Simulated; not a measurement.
C₁₂H₈F₆IP⁺ (relaxed from a model of dibenziodolium hexafluorophosphate, whose bonding it doesn't keep). Total charge 1; doublet. Geometry PBE-D4/def2-SVP, that of the neutral singlet; atoms count from 1.

```xyz
28

F    -1.565   -0.739   -3.497
P    -0.406   -1.433   -2.627
F    -1.480   -2.538   -2.156
F    -1.641   -0.201   -0.889
F     0.345   -2.243   -3.760
F     0.496   -1.858   -1.355
F     0.409   -0.047   -2.678
C     2.542    2.430   -0.939
C     2.885    1.177   -0.410
C     1.922    0.423    0.269
C     0.601    0.894    0.436
C     0.285    2.167   -0.089
C     1.243    2.930   -0.774
I    -1.640    3.018    0.196
C    -1.475   -0.533    0.432
C    -2.385   -1.421    0.998
C    -2.213   -1.779    2.343
C    -1.137   -1.254    3.076
C    -0.233   -0.371    2.468
C    -0.384    0.018    1.122
H     3.288    3.029   -1.483
H     3.903    0.780   -0.536
H     2.172   -0.574    0.661
H     0.974    3.918   -1.173
H    -3.198   -1.823    0.378
H    -2.920   -2.477    2.815
H    -0.999   -1.536    4.131
H     0.612    0.043    3.040
```

In the def2 sets I takes a core potential; there is no spin–orbit coupling. Single mean-field runs in def2-TZVP are fitted with def2-universal-jkfit. In the doublet geometry the species has come apart into loosely held pieces.

**Question.** Estimate the Mulliken populations from the PBE0/def2-TZVP orbitals of the program.

**Answer.** 
```
atom  charge (e)  spin (α − β)
  F1       -0.22          0.00
  P2        1.10          0.00
  F3       -0.23          0.00
  F4       -0.20          0.00
  F5       -0.20          0.00
  F6       -0.25          0.00
  F7       -0.24          0.00
  C8       -0.08          0.06
  C9       -0.05          0.18
 C10       -0.18         -0.07
 C11        0.08          0.14
 C12        0.11          0.15
 C13       -0.18         -0.03
 I14        0.31          0.36
 C15        0.26          0.06
 C16       -0.19         -0.03
 C17       -0.07          0.10
 C18       -0.10          0.02
 C19       -0.20         -0.01
 C20        0.10          0.07
 H21        0.18          0.00
 H22        0.18         -0.01
 H23        0.18          0.00
 H24        0.19          0.00
 H25        0.18          0.00
 H26        0.18          0.00
 H27        0.17          0.00
 H28        0.17          0.00
```
Mulliken values depend strongly on the basis.

**Question.** Where does the spin sit?

**Answer.** Summed by element: F 0.00, P 0.00, C 0.64, I 0.36, H -0.01, of 1 unpaired in all. Largest on single atoms: I14 0.36, C9 0.18, C12 0.15.

**Question.** And the Mayer bond orders between heavy atoms (over 0.3)?

**Answer.** F1–P2 1.15 (1.61 Å); P2–F3 1.13 (1.61 Å); P2–F5 1.21 (1.58 Å); P2–F6 1.09 (1.62 Å); P2–F7 1.11 (1.61 Å); F4–C15 0.89 (1.37 Å); C8–C9 1.30 (1.40 Å); C8–C13 1.46 (1.40 Å); C9–C10 1.42 (1.40 Å); C10–C11 1.40 (1.41 Å); C11–C12 1.16 (1.41 Å); C11–C20 0.90 (1.49 Å); C12–C13 1.34 (1.40 Å); C12–I14 1.24 (2.12 Å); C15–C16 1.51 (1.39 Å); C15–C20 1.25 (1.40 Å); C16–C17 1.38 (1.40 Å); C17–C18 1.36 (1.40 Å); C18–C19 1.48 (1.40 Å); C19–C20 1.32 (1.41 Å).
